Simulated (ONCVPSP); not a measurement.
# Logarithmic derivatives: No, ONCV

No (Z = 102), optimised norm-conserving Vanderbilt (ONCV), made with ONCVPSP 4.0.1 (PBE, scalar-relativistic). Core [Xe] 4f14 5d10, reference 5f14 6s2 6p6 (charge +2). Waves: 6s: rc 1.32 bohr, ncon 4, nbas 7, qcut 4.5 1/bohr, 2 projectors, debl 2.1 Ha; 6p: rc 2.02 bohr, ncon 4, nbas 8, qcut 8.9 1/bohr, 2 projectors, debl 0.3 Ha; d scattering state at 0.3 Ha: rc 1.58 bohr, ncon 4, nbas 8, qcut 6.2 1/bohr, 2 projectors, debl 1.5 Ha; 5f: rc 0.94 bohr, ncon 4, nbas 7, qcut 14.8 1/bohr, 2 projectors, debl 0.4 Ha. Local part: polynomial inside 0.60 bohr (lpopt 5, dvloc0 2 Ha). Core correction: polynomial model core, fcfact 0.35.

In the s channel the program set the typed energies aside and used -2.913, 0.250 Ha. In the p channel the program set the typed energies aside and used -1.498, 0.250 Ha. In the d channel the program set the typed energies aside and used 0.050, 1.550 Ha. In the f channel the program set the typed energies aside and used -0.769, 0.250 Ha.

The phase is arctan(r·R′/R) of the radial function R(r), unwrapped; energies in Ha, scanned from -4 to 5 Ha. A pole is an energy at which the radial function vanishes at the test radius. The pseudo phase is shifted by a multiple of π to meet the all-electron one at the reference energy, and phase errors are pseudo minus all-electron; the curves can meet again beyond the range given. Levels narrower than the energy grid can be missing from the lists of poles.

```tsv
channel	radius (bohr)	reference energy (Ha)	poles, all-electron	poles, pseudo	unbroken range about the reference energy with phases within 0.05 rad	phase error 1 Ha above the reference energy (rad)
s	1.34	-2.91	0.43	0.43	the whole range	-0.000
p	2.05	-1.50	-0.82	-0.82, 4.98	below 5.0	-0.000
d	1.61	0.05	4.14	4.03	the whole range	-0.000
f	0.95	-0.77	4.63	4.62	the whole range	+0.000
```

Note: ghosts flagged at negative energy: s at -1266.7 eV, p at -931.0 eV, d at -281.6 eV, s at -31.2 eV (a further GHOST(-) flag falls on a real empty level of the atom); GHOST(+) flagged for p at 147.5 eV. A true bound ghost makes a file unfit for plane-wave use.

Phases in the s channel:

| E (Ha) | all-electron | pseudo |
| --- | --- | --- |
| -3.98 | -0.580 | -0.581 |
| -3.74 | -0.770 | -0.770 |
| -3.50 | -0.919 | -0.920 |
| -3.26 | -1.036 | -1.036 |
| -3.02 | -1.128 | -1.128 |
| -2.78 | -1.201 | -1.201 |
| -2.54 | -1.260 | -1.260 |
| -2.30 | -1.309 | -1.309 |
| -2.06 | -1.350 | -1.350 |
| -1.82 | -1.385 | -1.385 |
| -1.58 | -1.415 | -1.415 |
| -1.34 | -1.441 | -1.441 |
| -1.10 | -1.464 | -1.464 |
| -0.86 | -1.485 | -1.485 |
| -0.62 | -1.504 | -1.504 |
| -0.38 | -1.521 | -1.521 |
| -0.14 | -1.537 | -1.537 |
| 0.10 | -1.552 | -1.552 |
| 0.34 | -1.565 | -1.565 |
| 0.58 | -1.579 | -1.579 |
| 0.82 | -1.591 | -1.591 |
| 1.06 | -1.604 | -1.603 |
| 1.30 | -1.615 | -1.615 |
| 1.54 | -1.627 | -1.627 |
| 1.78 | -1.639 | -1.639 |
| 2.02 | -1.650 | -1.650 |
| 2.26 | -1.662 | -1.661 |
| 2.50 | -1.673 | -1.673 |
| 2.74 | -1.685 | -1.685 |
| 2.98 | -1.698 | -1.697 |
| 3.22 | -1.710 | -1.710 |
| 3.46 | -1.724 | -1.724 |
| 3.70 | -1.738 | -1.738 |
| 3.94 | -1.753 | -1.753 |
| 4.18 | -1.769 | -1.769 |
| 4.42 | -1.787 | -1.787 |
| 4.66 | -1.806 | -1.806 |
| 4.90 | -1.828 | -1.828 |

The ONCVPSP run behind this took 6.2 s on one thread (processor not recorded).
